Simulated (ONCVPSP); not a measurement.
Logarithmic derivatives: Cs, ONCV

- Element: caesium (Cs)
- Generator: ONCVPSP 4.0.1
- Type: optimised norm-conserving Vanderbilt (ONCV)
- Functional: PBE
- Relativity: non-relativistic
- Frozen core: [Kr] 4d10
- Valence charge: 9
- Reference configuration: 5s2 5p6 5d1
- Partial waves: 5s: rc 3.15 bohr, ncon 4, nbas 8, qcut 3.5 1/bohr, 2 projectors, debl 1.4 Ha; 5p: rc 2.85 bohr, ncon 4, nbas 9, qcut 4.2 1/bohr, 2 projectors, debl 3.6 Ha; 5d: rc 4.00 bohr, ncon 5, nbas 9, qcut 2.2 1/bohr, 2 projectors, debl 0.6 Ha
- Local potential: polynomial inside 1.90 bohr (lpopt 4, dvloc0 0 Ha)
- Core correction: Teter function, fcfact 3.75, rcfact 1.2

The phase is arctan(r·R′/R) of the radial function R(r), unwrapped; energies in Ha, scanned from -2 to 5 Ha. A pole is an energy at which the radial function vanishes at the test radius. The pseudo phase is shifted by a multiple of π to meet the all-electron one at the reference energy, and phase errors are pseudo minus all-electron; the curves can meet again beyond the range given. Levels narrower than the energy grid can be missing from the lists of poles.

```tsv
channel	radius (bohr)	reference energy (Ha)	poles, all-electron	poles, pseudo	unbroken range about the reference energy with phases within 0.05 rad	phase error 1 Ha above the reference energy (rad)
s	3.20	-0.90	-0.82, 1.63	-0.82, 1.56, 2.59	below 1.9	-0.003
p	2.89	-0.49	-0.21, 2.90	-0.21, 2.90	below 0.8	-0.014
d	4.07	-0.02	0.20, 1.58, 3.79	0.20, 1.63, 4.05	below 2.1	+0.004
```

Note: no bound ghost flagged; GHOST(+) flagged for s at 62.6 eV, d at 117.5 eV.

Phases in the s channel:

| E (Ha) | all-electron | pseudo |
| --- | --- | --- |
| -1.98 | 1.350 | 1.350 |
| -1.80 | 1.329 | 1.329 |
| -1.62 | 1.300 | 1.300 |
| -1.44 | 1.255 | 1.255 |
| -1.26 | 1.163 | 1.163 |
| -1.08 | 0.793 | 0.792 |
| -0.90 | -1.351 | -1.351 |
| -0.72 | -1.690 | -1.690 |
| -0.54 | -1.810 | -1.811 |
| -0.36 | -1.919 | -1.920 |
| -0.18 | -2.074 | -2.075 |
| 0.00 | -2.374 | -2.377 |
| 0.18 | -3.058 | -3.061 |
| 0.36 | -3.874 | -3.874 |
| 0.54 | -4.261 | -4.262 |
| 0.72 | -4.437 | -4.438 |
| 0.90 | -4.535 | -4.536 |
| 1.08 | -4.598 | -4.600 |
| 1.26 | -4.643 | -4.648 |
| 1.44 | -4.680 | -4.688 |
| 1.62 | -4.711 | -4.726 |
| 1.80 | -4.740 | -4.770 |
| 1.98 | -4.769 | -4.848 |
| 2.16 | -4.801 | -5.322 |
| 2.34 | -4.840 | -7.691 |
| 2.52 | -4.892 | -7.830 |
| 2.70 | -4.974 | -7.886 |
| 2.88 | -5.133 | -7.931 |
| 3.06 | -5.566 | -7.979 |
| 3.24 | -6.701 | -8.044 |
| 3.42 | -7.342 | -8.156 |
| 3.60 | -7.551 | -8.421 |
| 3.78 | -7.647 | -9.354 |
| 3.96 | -7.702 | -10.375 |
| 4.14 | -7.740 | -10.666 |
| 4.32 | -7.767 | -10.781 |
| 4.50 | -7.788 | -10.843 |
| 4.68 | -7.806 | -10.883 |
| 4.86 | -7.821 | -10.911 |

Cost: the ONCVPSP run behind this took 6.3 s on one thread (processor not recorded).
